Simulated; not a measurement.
All-electron atom: Am I in [Rn] 5f7 7s2. Method: scalar-relativistic Kohn-Sham, PBE, spin-polarised, spherical densities, finite nucleus; open shells are filled with parallel spins first (spin-orbit coupling, left out, can overturn this in heavy ions); Fermi nuclear charge, rms radius 5.9048 fm; computed with a radial shooting solver on a logarithmic mesh with Libxc functionals.

Unscreened Slater integrals over Kohn-Sham orbitals (eV). They are taken over the spin-up orbitals.

integral     value
F0(5f,5f)   18.825
F2(5f,5f)   9.1349
F4(5f,5f)   5.8939
F6(5f,5f)   4.3022
F0(5f,7s)   7.7722
G3(5f,7s)  0.47736
F0(5f,6p)   15.635
F2(5f,6p)   7.0352
G2(5f,6p)   4.9339
G4(5f,6p)   3.5735
F0(5f,6s)   18.037
G3(5f,6s)   5.8299
F0(7s,7s)   6.1153
F0(7s,6p)   7.6035
G1(7s,6p)  0.69283
F0(7s,6s)   7.7593
G0(7s,6s)  0.26205
F0(6p,6p)   14.150
F2(6p,6p)   7.7045
F0(6p,6s)   15.556
G1(6p,6s)   9.5657
F0(6s,6s)   17.689

Derived for the open shells (J is the average intra-shell exchange parameter used in DFT+U). 5f: F4/F2 = 0.645, F6/F2 = 0.471, J = (286 F2 + 195 F4 + 250 F6)/6435 = 0.7517 eV.

The calculation behind this took 0.38 s of wall time on one thread (processor not recorded).
